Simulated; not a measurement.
Reactions of CH$_{5}$FInN (`C[NH][InH][F]`).

Calculated with an electronic-structure code (gas phase, PBE0-D4/def2-TZVP geometries, no zero-point term in ΔE). CCSD(T)/CBS adds triple-zeta CCSD(T) − MP2 to the extrapolated MP2 energy (def2 sets, frozen cores). This one scheme is used for every species. Functionals use def2-TZVPP. B3LYP here is the variant with VWN-RPA as its local correlation; programs differ in this. def2 core potentials past Kr. For Ge, I, In outer-core shells are correlated without core-valence functions, which leaves a few kJ/mol of doubt a bond. Scalar relativity is left out up to krypton. Each species was taken in one conformer, which may not be the lowest.

```
                                                                           reaction  HF/CBS(def2) (eV)  B2PLYP (eV)  r2SCAN-D4 (eV)  B3LYP-D4 (eV)  CCSD(T)/CBS(def2) (eV)
                  `C[NH][InH][F]` + `Cl[SiH]1CO1` → `C[NH][InH2]` + `F[Si]1(Cl)CO1`              -0.73        -0.65           -0.67          -0.65                   -0.63
                      `C[NH][InH][F]` + `[AlH2][I]` → `[F][InH][I]` + `C[NH][AlH2]`              -0.88        -0.77           -0.77          -0.80                   -0.70
    `C[NH][InH][F]` + `C[CH2][In]([F])[F]` → `C[CH2][InH][F]` + `C[NH][In]([F])[F]`               0.25         0.29            0.29           0.29                    0.28
         `C[NH][InH][F]` + `N[SiH]([SiH3])Cl` → `[F][InH][Cl]` + `CN[SiH](N)[SiH3]`              -0.71        -0.49           -0.51          -0.52                   -0.45
                                `C[NH][InH][F]` + `OBCl` → `[OH][InH][F]` + `CNBCl`              -0.16        -0.17           -0.18          -0.17                   -0.16
     `C[NH][InH][F]` + `C[CH2][GeH2][CH3]` → `C[NH][In]([CH3])[F]` + `C[CH2][GeH3]`               0.03         0.01            0.05           0.03                    0.01
`C[NH][InH][F]` + `[CH3][In]([F])[GeH3]` → `[F][InH][GeH3]` + `C[NH][In]([CH3])[F]`               0.01         0.05            0.07           0.05                    0.05
                                 `C[NH][InH][F]` + SiH₄ → `[F][InH][SiH3]` + CH₃NH₂              -0.21        -0.18           -0.25          -0.23                   -0.15
            `C[NH][InH][F]` + `C=C([SiH3])CC` → `C[NH][InH][CH3]` + `C=C([SiH3])CF`               1.34         1.32            1.32           1.32                    1.38
                     `C[NH][InH][F]` + `F[SiH](F)F` → `[F][InH2]` + `CN[Si](F)(F)F`              -0.81        -0.60           -0.69          -0.68                   -0.56
```

Largest T1 diagnostic: 0.017, for `[OH][InH][F]`.

Wall times of runs on species here (4 to 15 atoms): PBE0-D4/def2-TZVPP single point (30 runs), 0.45 to 7 s each on 2 to 4 threads, plus one NVIDIA H100 GPU for one of the runs; r2SCAN-D4/def2-TZVPP single point (30 runs), 1.2 to 9.5 s each on 2 to 4 threads, plus one NVIDIA H100 GPU for one of the runs; PBE0-D4/def2-TZVP relaxation (30 runs), 2 s to 1.7 min each on 2 to 4 threads, plus one NVIDIA H100 GPU for 2 of the runs; PBE0-D4/def2-TZVP vibrational analysis (27 runs), 4.3 s to 3.4 min each on 2 to 4 threads, plus one NVIDIA H100 GPU for one of the runs. They ran on various AMD EPYC, Arm Neoverse and Intel Xeon processors (where recorded). Some hosts and some GPUs were shared, so the times are rough. The program was a development build.
